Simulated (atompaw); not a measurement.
## Am: PAW (atompaw) pseudisation with LDA (PW92), scalar-relativistic reference atom.

* Element: americium
* Generator: atompaw 4.2.0.5
* Type: PAW
* Functional: LDA (PW92)
* Relativity: scalar-relativistic
* Frozen core: [Rn]
* Valence charge: 9
* Reference configuration: 5f7 6d0 7s1.5 7p0.5
* Partial waves: 7s (bound): rc 3.00 bohr; 7s channel at 3.85 Ry: rc 3.00 bohr; 7p (bound): rc 3.00 bohr; 7p channel at 0.25 Ry: rc 3.00 bohr; 6d (bound, empty): rc 3.00 bohr; 6d channel at 0.7 Ry: rc 3.00 bohr; 5f (bound): rc 1.25 bohr; 5f channel at 2.95 Ry: rc 1.25 bohr
* Local potential: troulliermartins scheme with l = 4 at 0 Ry, radius 2.25 bohr
* Core correction: smooth core density matched at 2.50 bohr
* Augmentation charge: besselshape compensation charge, radius 2.45 bohr; PAW radius 3.00 bohr; waves and projectors: custom polynom2 7 10 vanderbiltortho

All-electron outer shells of the reference configuration (LDA (PW92), scalar-relativistic, ld1.x):

| shell | level (eV) | outermost node (bohr) | outermost maximum (bohr) |
| --- | --- | --- | --- |
| 6s | -51.92 | 0.73 | 1.26 |
| 6p | -23.87 | 0.83 | 1.52 |
| 7s | -4.61 | 1.65 | 3.35 |
| 5f | -3.51 | 0.41 | 0.96 |
| 6d | -1.98 | 1.01 | 2.42 |
| 7p | -1.42 | 2.14 | 5.06 |

Task: What does a ghost test show?

Result: Ghost states, extra bound levels that the all-electron valence spectrum of the same l lacks: s at -82.7 eV, p at -25.3 eV (other channels not judged). A true bound ghost makes a file unfit for plane-wave use.

Task: Is the overlap operator S = 1 + Σ q|β⟩⟨β| positive definite (Bessel basis up to 400 Ry)?

Result: Yes: its lowest eigenvalue is 0.47 (s channel).

Cost: the atompaw run behind this took 11 s (wall time) on one thread (processor not recorded).
